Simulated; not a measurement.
Cu(CNMe)(vinyl) (C₄H₆CuN), 12 atoms. Hardware: 4 threads of Arm Neoverse V1 on a shared host.

Correlated methods freeze 14 core orbitals.

How many basis functions does each of these runs have, and roughly what does it cost? PBE-D4/def2-TZVP, charge 0 singlet, energy and forces, from earlier orbitals; PBE0-D4/def2-SVP, charge 0 singlet, energy, from earlier orbitals; CCSD(T)/def2-SVP, charge 0 singlet, energy, from earlier orbitals; r2SCAN-D4/def2-TZVP, charge 0 singlet, energy, from earlier orbitals; HF/STO-3G, charge 0 singlet, energy; r2SCAN-D4/def2-SVP, charge 0 singlet, relaxation, 8 steps; MP2/def2-TZVP, charge 0 singlet, energy, from earlier orbitals; ωB97X-V/def2-TZVP, charge 0 singlet, energy, from earlier orbitals; PBE-D4/def2-SVP, charge 0 singlet, energy, from earlier orbitals; PBE0-D4/def2-TZVP, charge 0 singlet, energy, from earlier orbitals; revPBE-D4/def2-TZVP, charge 0 singlet, energy, from earlier orbitals; BLYP-D4/def2-TZVP, charge 0 singlet, energy, from earlier orbitals.

Other jobs shared the machine, so times can vary by a factor of up to 3. A dash marks memory too small to be measured apart from the calling script's.

```json
{"run": "HF/STO-3G, charge 0 singlet, energy", "functions": "49", "fitting or Cholesky vectors": "583", "wall time": "0.5 s", "peak host memory (GiB)": "–"}
{"run": "PBE-D4/def2-SVP, charge 0 singlet, energy, from earlier orbitals", "functions": "131", "fitting or Cholesky vectors": "1536", "wall time": "1.7 s", "peak host memory (GiB)": "–"}
{"run": "PBE0-D4/def2-SVP, charge 0 singlet, energy, from earlier orbitals", "functions": "131", "fitting or Cholesky vectors": "1389", "wall time": "2.1 s", "peak host memory (GiB)": "–"}
{"run": "revPBE-D4/def2-TZVP, charge 0 singlet, energy, from earlier orbitals", "functions": "236", "fitting or Cholesky vectors": "1592", "wall time": "3 s", "peak host memory (GiB)": "–"}
{"run": "BLYP-D4/def2-TZVP, charge 0 singlet, energy, from earlier orbitals", "functions": "236", "fitting or Cholesky vectors": "1592", "wall time": "3.2 s", "peak host memory (GiB)": "–"}
{"run": "PBE-D4/def2-TZVP, charge 0 singlet, energy and forces, from earlier orbitals", "functions": "236", "fitting or Cholesky vectors": "1592", "wall time": "3.6 s", "peak host memory (GiB)": "–"}
{"run": "MP2/def2-TZVP, charge 0 singlet, energy, from earlier orbitals", "functions": "236", "fitting or Cholesky vectors": "1759", "wall time": "4.4 s", "peak host memory (GiB)": "0.58"}
{"run": "PBE0-D4/def2-TZVP, charge 0 singlet, energy, from earlier orbitals", "functions": "236", "fitting or Cholesky vectors": "1681", "wall time": "6 s", "peak host memory (GiB)": "0.69"}
{"run": "r2SCAN-D4/def2-TZVP, charge 0 singlet, energy, from earlier orbitals", "functions": "236", "fitting or Cholesky vectors": "1592", "wall time": "7 s", "peak host memory (GiB)": "–"}
{"run": "ωB97X-V/def2-TZVP, charge 0 singlet, energy, from earlier orbitals", "functions": "236", "fitting or Cholesky vectors": "1670", "wall time": "12 s", "peak host memory (GiB)": "0.86"}
{"run": "r2SCAN-D4/def2-SVP, charge 0 singlet, relaxation, 8 steps", "functions": "131", "fitting or Cholesky vectors": "1536", "wall time": "19 s", "peak host memory (GiB)": "–"}
{"run": "CCSD(T)/def2-SVP, charge 0 singlet, energy, from earlier orbitals", "functions": "131", "fitting or Cholesky vectors": "1389", "wall time": "23 s", "peak host memory (GiB)": "0.88"}
```
